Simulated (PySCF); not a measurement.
Isomers of C5H13NSi2 and their computed core-level spectra.

Computed, not measured: delta-SCF UKS SCAN, pcX-2 on the ionised atom, pcseg-1 elsewhere, spin-free X2C in PySCF. Geometries: PBE0-D3(BJ)/def2-SVP; isolated species, one conformer each.

Line lists (1s up to Mg, 2p3/2 beyond; areas count atoms within a level, one atom standing for each set equivalent by bonding):
1. C 1s: 290.05 (area 2), 290.14 (area 1), 290.42 (area 1), 291.54 (area 1) eV; N 1s: 403.56 eV; Si 2p3/2: 106.37 eV
2. C 1s: 289.75 (area 1), 289.98 (area 1), 290.03 (area 1), 290.04 (area 1), 290.44 (area 1) eV; N 1s: 403.74 eV; Si 2p3/2: 106.23 (area 1), 106.50 (area 1) eV
3. C 1s: 289.26 (area 1), 289.85 (area 1), 290.07 (area 1), 290.44 (area 1), 291.58 (area 1) eV; N 1s: 403.86 eV; Si 2p3/2: 106.49 (area 1), 106.80 (area 1) eV

Structures:
A. `CC#C[Si@H](CC)N[SiH3]`
B. `C=CCN1[SiH2]CC[SiH2]1`
C. `C=CC[Si@H]1CC[SiH2]N1`

Which list belongs to which compound?

- 1 = B: no other candidate has these counts of sites. C 1s: 290.05 sp3 carbon bound to silicon (×2), 290.14 terminal =CH2 carbon, 290.42 alkene CH carbon, 291.54 sp3 carbon bound to nitrogen; N 1s: 403.56 nitrogen bridging silicon atoms; Si 2p3/2: 106.37 SiH2 silicon (×2).
- 2 = C: another candidate has the same counts of sites, so positions decide. C 1s: 289.75 terminal =CH2 carbon, 289.98 sp3 carbon bound to silicon, 290.03 sp3 carbon bound to silicon, 290.04 sp3 carbon bound to silicon, 290.44 alkene CH carbon; N 1s: 403.74 nitrogen bridging silicon atoms; Si 2p3/2: 106.23 SiH silicon, 106.50 SiH2 silicon.
- 3 = A: another candidate has the same counts of sites, so positions decide. C 1s: 289.26 alkyne carbon, 289.85 sp3 carbon bound to silicon, 290.07 alkyne carbon, 290.44 methyl carbon, 291.58 propargylic carbon; N 1s: 403.86 nitrogen bridging silicon atoms; Si 2p3/2: 106.49 SiH silicon, 106.80 SiH3 silicon.

2p3/2 and 2p1/2 are the ΔSCF energy of one spin-free 2p hole plus the eigenvalues of a spin–orbit and ligand-field matrix of the shell. 1 of these hole states is spin-contaminated (⟨S²⟩ 0.86, against 0.75; counted from 0.85) and less certain.

Timing: 3 timed runs behind this (inputs of 21 atoms) needed 3 to 11 min of wall time each, on one thread of Arm Neoverse N1 or Intel Xeon Platinum 8488C. The hosts were shared with other jobs, which can slow a run.
